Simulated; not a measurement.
Reactions of AlH9OSi3 (`[AlH2][SiH]([SiH3])O[SiH3]`).

Calculated with an electronic-structure code (gas phase, PBE0-D4/def2-TZVP geometries, no zero-point term in ΔE). CCSD(T)/CBS adds triple-zeta CCSD(T) − MP2 to the extrapolated MP2 energy (def2 sets, frozen cores). This one scheme is used for every species. DFT in def2-TZVPP. B3LYP here is the variant with VWN-RPA as its local correlation; programs differ in this. def2 core potentials past Kr. For Br, I, Se outer-core shells are correlated without core-valence functions, which leaves a few kJ/mol of doubt a bond. Scalar relativity is left out up to krypton. Each species was taken in one conformer, which may not be the lowest.

```tsv
reaction	PBE-D4 (kcal/mol)	B3LYP-D4 (kcal/mol)	r2SCAN-D4 (kcal/mol)	HF/CBS(def2) (kcal/mol)	CCSD(T)/CBS(def2) (kcal/mol)
`[AlH2][SiH]([SiH3])O[SiH3]` + `[OH][Al]([O][SiH3])[O][SiH3]` → `[SiH3][O][Al]([O][SiH3])[O][SiH3]` + `[AlH2][SiH2]O[SiH3]`	-17.6	-24.7	-23.0	-34.8	-24.9
`[AlH2][SiH]([SiH3])O[SiH3]` + HI → `[AlH2][I]` + `[SiH3]O[SiH2][SiH3]`	-33.7	-36.8	-37.8	-43.7	-38.9
`[AlH2][SiH]([SiH3])O[SiH3]` + `N[SiH2]F` → `F[SiH2][NH][AlH2]` + `[SiH3]O[SiH2][SiH3]`	-20.8	-25.2	-25.0	-29.0	-25.9
`[AlH2][SiH]([SiH3])O[SiH3]` + `[SiH3]C[SeH]` → `[SiH3]C[Se][SiH3]` + `[AlH2][SiH2]O[SiH3]`	-9.9	-12.3	-11.7	-15.6	-13.3
`[AlH2][SiH]([SiH3])O[SiH3]` + H₂O → `[OH][AlH2]` + `[SiH3]O[SiH2][SiH3]`	-29.1	-34.3	-34.0	-39.2	-33.7
`[AlH2][SiH]([SiH3])O[SiH3]` + `[AlH2][SH]` → `[AlH2][S][AlH2]` + `[SiH3]O[SiH2][SiH3]`	-26.1	-28.9	-29.8	-33.0	-30.5
`[AlH2][SiH]([SiH3])O[SiH3]` + `COB[SiH3]` → `CO[B]([AlH2])[SiH3]` + `[SiH3]O[SiH2][SiH3]`	9.2	8.9	9.0	9.7	9.1
`[AlH2][SiH]([SiH3])O[SiH3]` + `C=CBr` → `[SiH3]/C=C/Br` + `[AlH2][SiH2]O[SiH3]`	2.7	0.2	0.7	-3.6	-0.5
`[AlH2][SiH]([SiH3])O[SiH3]` + `N=C(N)O` → `N=C(O)[NH][AlH2]` + `[SiH3]O[SiH2][SiH3]`	-21.8	-26.3	-25.7	-29.6	-27.1
`[AlH2][SiH]([SiH3])O[SiH3]` + acetic acid → `CC(=O)O[SiH3]` + `[AlH2][SiH2]O[SiH3]`	-11.6	-17.4	-16.1	-24.9	-18.4
```

Largest T1 diagnostic: 0.015, for `CO[B]([AlH2])[SiH3]`.

Wall-clock times of runs on species here (2 to 16 atoms): PBE-D4/def2-TZVPP single point (23 runs), 0.25 to 4.5 s each on 2 to 8 threads, plus one NVIDIA H100 GPU for one of the runs; CCSD(T)/def2-TZVPP single point (23 runs), 0.3 s to 5.1 min each on 2 to 8 threads, plus one NVIDIA H100 GPU for one of the runs. They ran on various AMD EPYC, Arm Neoverse and Intel Xeon processors (where recorded). Some hosts and some GPUs were shared with other jobs. The program was a development build.
